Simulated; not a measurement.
Reactions of C4H9ClOSi (`CC(C)(C)O[Si]Cl`).

Calculated with an electronic-structure code (gas phase, PBE0-D4/def2-TZVP geometries, no zero-point term in ΔE). CBS: MP2 limit from def2 TZ/QZ plus the TZ coupled-cluster correction, frozen cores. This one scheme is used for every species. Functionals use def2-TZVPP. def2 core potentials past Kr. For Br, Ge, Sn outer-core shells are correlated without core-valence functions, which leaves a few kJ/mol of doubt a bond. Scalar relativity is left out up to krypton. Each species was taken in one conformer, which may not be the lowest.

```
                                                                             reaction  CCSD(T)/CBS(def2) (eV)
                     `CC(C)(C)O[Si]Cl` + dimethylamine → `CN(C)[Si]Cl` + tert-butanol                    0.22
                                    `CC(C)(C)O[Si]Cl` + H₂ → `[SiH]Cl` + tert-butanol                    1.53
`CC(C)(C)O[Si]Cl` + `CC(C)(C)[O][Ge][Cl]` → `CC(C)(C)O[Si]OC(C)(C)C` + `[Cl][Ge][Cl]`                   -0.24
                  `CC(C)(C)O[Si]Cl` + `[AlH2][Br]` → `Cl[Si]Br` + `CC(C)(C)[O][AlH2]`                       ?
                                `CC(C)(C)O[Si]Cl` + CH₃OH → `CO[Si]Cl` + tert-butanol                   -0.04
                       `CC(C)(C)O[Si]Cl` + `[AlH3]` → `[SiH]Cl` + `CC(C)(C)[O][AlH2]`                       ?
         `CC(C)(C)O[Si]Cl` + `[SiH3]N[SiH3]` → `[SiH3]N([SiH3])[Si]Cl` + tert-butanol                    0.32
               `CC(C)(C)O[Si]Cl` + `[OH][Sn][OH]` → `CC(C)(C)O[Si]O` + `[OH][Sn][Cl]`                       ?
            `CC(C)(C)O[Si]Cl` + `C[N](C)[AlH2]` → `CN(C)[Si]Cl` + `CC(C)(C)[O][AlH2]`                   -0.19
                                  `CC(C)(C)O[Si]Cl` + HBr → `Cl[Si]Br` + tert-butanol                    0.21
```

Q: Fill in the missing values. (An estimate is asked.)

A: the program gave: `CC(C)(C)O[Si]Cl` + `[AlH2][Br]` → `Cl[Si]Br` + `CC(C)(C)[O][AlH2]`: +0.54 eV; `CC(C)(C)O[Si]Cl` + `[AlH3]` → `[SiH]Cl` + `CC(C)(C)[O][AlH2]`: +0.26 eV; `CC(C)(C)O[Si]Cl` + `[OH][Sn][OH]` → `CC(C)(C)O[Si]O` + `[OH][Sn][Cl]`: -0.60 eV.

Largest T1 diagnostic: 0.018, for `[OH][Sn][OH]`.

Wall-clock times of runs on species here (2 to 29 atoms): PBE0-D4/def2-TZVPP single point (22 runs), 0.05 to 13 s each on 2 to 4 threads, plus one NVIDIA H100 GPU for 5 of the runs; PBE0-D4/def2-TZVP vibrational analysis (18 runs), 0.15 s to 5.2 min each on 2 to 4 threads, plus one NVIDIA H100 GPU for 2 of the runs. They ran on various AMD EPYC and Arm Neoverse processors (where recorded). Some hosts and some GPUs were shared, and the program was a development build.
